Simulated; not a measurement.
Relaxation of H9Si4 (intended: SMILES [SiH2][SiH2][SiH2][SiH3]; bond Si2-H8 stretched by 0.9 A). Method: PBE0/def2-TZVP, unrestricted.

Input:
```yaml
crystal:
  periodic: [false, false, false]
  atoms:
    - { symbol: Si, position_ang: [2.8946, 1.1565, 0.681] }
    - { symbol: Si, position_ang: [0.8825, 0.9314, -0.359] }
    - { symbol: Si, position_ang: [-0.352, -0.9401, 0.253] }
    - { symbol: Si, position_ang: [-2.6455, -0.8512, -0.0141] }
    - { symbol: H, position_ang: [3.7881, -0.0088, 0.7533] }
    - { symbol: H, position_ang: [3.7861, 2.3003, 0.4762] }
    - { symbol: H, position_ang: [0.108, 2.148, -0.029] }
    - { symbol: H, position_ang: [0.9565, 1.0177, -2.7368] }
    - { symbol: H, position_ang: [0.201, -2.1099, -0.4518] }
    - { symbol: H, position_ang: [-0.0288, -1.2171, 1.664] }
    - { symbol: H, position_ang: [-3.3642, -0.9816, 1.257] }
    - { symbol: H, position_ang: [-3.0461, 0.4374, -0.5862] }
    - { symbol: H, position_ang: [-3.1807, -1.8823, -0.907] }
basis:
  gaussian: { orbitals: def2-TZVP }
hamiltonian:
  xc: pbe0
magnetization:
  spin_polarized: true
  initial_magnetization: 1
relax:
  f_tol: 0.004
  max_steps: 150
  escape_saddle: false
```

Output:

```
[...]
the calculation of the forces begins
reference -31643.13660024 eV, -1162.8638215705 hartree; 33, 32 occupied and 169, 170 virtual orbitals, 1468 factors
relax step  21: F+E_penalty+E_count = -31643.13655524 eV  Δ(F+E_penalty+E_count) = -8.654e-4 eV  max|allowed force component| = 4.375e-2 eV/Å  Δτ_max = 0.0504 Å  (28 SCF iters, accepted)
these checks for a lower state are left out or cut short: starts, cluster_reference, orbital_swaps, neighbouring_geometries, increment
integrals: 0.15 GiB planned
1468 factors; their error is unknown
mean field: 1.80 GiB planned
mean field -31643.13721287 eV, -1162.8638440843 hartree, gradient 6.6e-5 eV, S^2 0.754673; 0 other end points of the search recorded, 0 dependent functions left out
the calculation of the forces begins
reference -31643.13725772 eV, -1162.8638457324 hartree; 33, 32 occupied and 169, 170 virtual orbitals, 1468 factors
relax step  22: F+E_penalty+E_count = -31643.13721287 eV  Δ(F+E_penalty+E_count) = -6.576e-4 eV  max|allowed force component| = 1.818e-2 eV/Å  Δτ_max = 0.0535 Å  (28 SCF iters, accepted)
these checks for a lower state are left out or cut short: starts, cluster_reference, orbital_swaps, neighbouring_geometries, increment
integrals: 0.15 GiB planned
1468 factors; their error is unknown
mean field: 1.80 GiB planned
mean field evaluation 160: about -31643.1368 eV, gradient 2.3e-1 eV
mean field -31643.13732098 eV, -1162.8638480573 hartree, gradient 9.0e-6 eV, S^2 0.754679; 0 other end points of the search recorded, 0 dependent functions left out
the calculation of the forces begins
reference -31643.13736580 eV, -1162.8638497042 hartree; 33, 32 occupied and 169, 170 virtual orbitals, 1468 factors
relax step  23: F+E_penalty+E_count = -31643.13732098 eV  Δ(F+E_penalty+E_count) = -1.081e-4 eV  max|allowed force component| = 7.578e-3 eV/Å  Δτ_max = 0.0104 Å  (26 SCF iters, accepted)
these checks for a lower state are left out or cut short: starts, cluster_reference, orbital_swaps, neighbouring_geometries, increment
integrals: 0.15 GiB planned
1468 factors; their error is unknown
mean field: 1.80 GiB planned
mean field -31643.13736000 eV, -1162.8638494913 hartree, gradient 2.2e-5 eV, S^2 0.754684; 0 other end points of the search recorded, 0 dependent functions left out
the calculation of the forces begins
reference -31643.13740480 eV, -1162.8638511374 hartree; 33, 32 occupied and 169, 170 virtual orbitals, 1468 factors
relax step  24: F+E_penalty+E_count = -31643.13736000 eV  Δ(F+E_penalty+E_count) = -3.902e-5 eV  max|allowed force component| = 5.543e-3 eV/Å  Δτ_max = 0.0077 Å  (25 SCF iters, accepted)
these checks for a lower state are left out or cut short: starts, cluster_reference, orbital_swaps, neighbouring_geometries, increment
integrals: 0.15 GiB planned
1468 factors; their error is unknown
mean field: 1.80 GiB planned
mean field -31643.13738505 eV, -1162.8638504117 hartree, gradient 2.5e-5 eV, S^2 0.754682; 0 other end points of the search recorded, 0 dependent functions left out
the calculation of the forces begins
reference -31643.13742981 eV, -1162.8638520566 hartree; 33, 32 occupied and 169, 170 virtual orbitals, 1468 factors
relax step  25: F+E_penalty+E_count = -31643.13738505 eV  Δ(F+E_penalty+E_count) = -2.505e-5 eV  max|allowed force component| = 4.214e-3 eV/Å  Δτ_max = 0.0084 Å  (25 SCF iters, accepted)
these checks for a lower state are left out or cut short: starts, cluster_reference, orbital_swaps, neighbouring_geometries, increment
integrals: 0.15 GiB planned
1468 factors; their error is unknown
mean field: 1.80 GiB planned
mean field -31643.13741141 eV, -1162.8638513805 hartree, gradient 1.0e-5 eV, S^2 0.754685; 0 other end points of the search recorded, 0 dependent functions left out
the calculation of the forces begins
reference -31643.13745614 eV, -1162.8638530243 hartree; 33, 32 occupied and 169, 170 virtual orbitals, 1468 factors
relax step  26: F+E_penalty+E_count = -31643.13741141 eV  Δ(F+E_penalty+E_count) = -2.636e-5 eV  max|allowed force component| = 6.488e-3 eV/Å  Δτ_max = 0.0127 Å  (26 SCF iters, accepted)
these checks for a lower state are left out or cut short: starts, cluster_reference, orbital_swaps, neighbouring_geometries, increment
integrals: 0.15 GiB planned
1468 factors; their error is unknown
mean field: 1.80 GiB planned
mean field -31643.13743704 eV, -1162.8638523224 hartree, gradient 1.2e-5 eV, S^2 0.754686; 0 other end points of the search recorded, 0 dependent functions left out
the calculation of the forces begins
reference -31643.13748175 eV, -1162.8638539654 hartree; 33, 32 occupied and 169, 170 virtual orbitals, 1468 factors
relax step  27: F+E_penalty+E_count = -31643.13743704 eV  Δ(F+E_penalty+E_count) = -2.563e-5 eV  max|allowed force component| = 7.179e-3 eV/Å  Δτ_max = 0.0147 Å  (26 SCF iters, accepted)
these checks for a lower state are left out or cut short: starts, cluster_reference, orbital_swaps, neighbouring_geometries, increment
integrals: 0.15 GiB planned
1468 factors; their error is unknown
mean field: 1.80 GiB planned
mean field evaluation 192: about -31643.1375 eV, gradient 1.0e-3 eV
mean field -31643.13746216 eV, -1162.8638532453 hartree, gradient 1.9e-5 eV, S^2 0.754687; 0 other end points of the search recorded, 0 dependent functions left out
the calculation of the forces begins
reference -31643.13750685 eV, -1162.8638548879 hartree; 33, 32 occupied and 169, 170 virtual orbitals, 1468 factors
relax step  28: F+E_penalty+E_count = -31643.13746216 eV  Δ(F+E_penalty+E_count) = -2.512e-5 eV  max|allowed force component| = 8.829e-3 eV/Å  Δτ_max = 0.0193 Å  (26 SCF iters, accepted)
these checks for a lower state are left out or cut short: starts, cluster_reference, orbital_swaps, neighbouring_geometries, increment
integrals: 0.15 GiB planned
1468 factors; their error is unknown
mean field: 1.80 GiB planned
mean field -31643.13746845 eV, -1162.8638534767 hartree, gradient 2.4e-5 eV, S^2 0.754688; 0 other end points of the search recorded, 0 dependent functions left out
the calculation of the forces begins
reference -31643.13751315 eV, -1162.8638551194 hartree; 33, 32 occupied and 169, 170 virtual orbitals, 1468 factors
relax step  29: F+E_penalty+E_count = -31643.13746845 eV  Δ(F+E_penalty+E_count) = -6.297e-6 eV  max|allowed force component| = 5.810e-3 eV/Å  Δτ_max = 0.0097 Å  (25 SCF iters, accepted)
these checks for a lower state are left out or cut short: starts, cluster_reference, orbital_swaps, neighbouring_geometries, increment
integrals: 0.15 GiB planned
1468 factors; their error is unknown
mean field: 1.80 GiB planned
mean field -31643.13747874 eV, -1162.8638538548 hartree, gradient 7.9e-5 eV, S^2 0.754683; 0 other end points of the search recorded, 0 dependent functions left out
the calculation of the forces begins
reference -31643.13752344 eV, -1162.8638554975 hartree; 33, 32 occupied and 169, 170 virtual orbitals, 1468 factors
relax step  30: F+E_penalty+E_count = -31643.13747874 eV  Δ(F+E_penalty+E_count) = -1.029e-5 eV  max|allowed force component| = 2.985e-3 eV/Å  Δτ_max = 0.0034 Å  (22 SCF iters, accepted)
integrals: 0.15 GiB planned
1468 factors; their error is unknown
mean field: 1.80 GiB planned
mean field -31643.13747874 eV, -1162.8638538548 hartree, gradient 7.9e-5 eV, S^2 0.754683; 1 other end points of the search recorded, 0 dependent functions left out
the calculation of the forces begins
reference -31643.13752344 eV, -1162.8638554975 hartree; 33, 32 occupied and 169, 170 virtual orbitals, 1468 factors
Total energy: -31643.13752344 eV, -1162.8638554975 hartree
Atom 0 at     2.995407     1.016123     0.393732 Å, force     0.002985    -0.002590    -0.001566 eV/Å
Atom 1 at     0.807737     0.978325    -0.394390 Å, force    -0.001850     0.000219    -0.000933 eV/Å
Atom 2 at    -0.387280    -0.762948     0.618180 Å, force     0.000993     0.000888     0.002513 eV/Å
Atom 3 at    -2.586755    -0.868528    -0.176792 Å, force    -0.000608    -0.001558    -0.001669 eV/Å
Atom 4 at     3.699099    -0.291020     0.282813 Å, force    -0.000634     0.002810     0.000820 eV/Å
Atom 5 at     3.855089     2.103812    -0.150583 Å, force    -0.001461    -0.000831     0.001005 eV/Å
Atom 6 at     0.164564     2.279891    -0.060244 Å, force    -0.000592    -0.000494    -0.000445 eV/Å
Atom 7 at     0.749968     0.813627    -1.877380 Å, force     0.000974     0.000034     0.000276 eV/Å
Atom 8 at     0.304372    -2.053904     0.340494 Å, force    -0.000945     0.000486    -0.000309 eV/Å
Atom 9 at    -0.395255    -0.555156     2.093857 Å, force     0.000276    -0.000561    -0.000531 eV/Å
Atom 10 at    -3.338677    -1.971885     0.479997 Å, force     0.000879     0.000884    -0.000350 eV/Å
Atom 11 at    -3.287190     0.415037     0.096726 Å, force     0.000612     0.000399     0.000737 eV/Å
Atom 12 at    -2.581579    -1.103073    -1.645811 Å, force    -0.000626     0.000313     0.000451 eV/Å
Dipole moment:    -0.016163    -0.005730    -0.000764 e Å
```

Vibrations at the relaxed geometry, end of the output:

```
Atom 5 at     3.855089     2.103812    -0.150583 Å, force    -0.001463    -0.000833     0.001004 eV/Å
Atom 6 at     0.164564     2.279891    -0.060244 Å, force    -0.000600    -0.000491    -0.000445 eV/Å
Atom 7 at     0.749968     0.813627    -1.877380 Å, force     0.000977     0.000033     0.000276 eV/Å
Atom 8 at     0.304372    -2.053904     0.340494 Å, force    -0.000945     0.000493    -0.000306 eV/Å
Atom 9 at    -0.395255    -0.555156     2.093857 Å, force     0.000278    -0.000561    -0.000533 eV/Å
Atom 10 at    -3.338678    -1.971885     0.479997 Å, force     0.000878     0.000884    -0.000348 eV/Å
Atom 11 at    -3.287190     0.415037     0.096726 Å, force     0.000612     0.000394     0.000737 eV/Å
Atom 12 at    -2.581579    -1.103073    -1.645811 Å, force    -0.000628     0.000314     0.000454 eV/Å
Dipole moment:    -0.016162    -0.005729    -0.000762 e Å
Vibrations: 29.65 63.44 90.90 97.98 117.96 301.51 353.32 374.23 427.47 439.41 458.04 469.20 527.95 555.72 643.91 661.00 715.07 755.12 870.95 900.28 917.57 926.05 938.21 940.24 2180.77 2196.51 2199.67 2205.12 2211.07 2214.88 2223.47 2225.45 2228.43 cm⁻¹, zero-point energy 2.012298 eV
```

Outcome: the intended bonds are there; minimum. <S²> = 0.75. Bonds are judged by distance (1.2 times the sum of covalent radii, 1.32 for bridging hydrogen, 1.5 where pieces are held stiffly; atoms across a flat four-ring of two O, N, S or halogen bridges, and doubly bridged s-block atoms, are not joined).
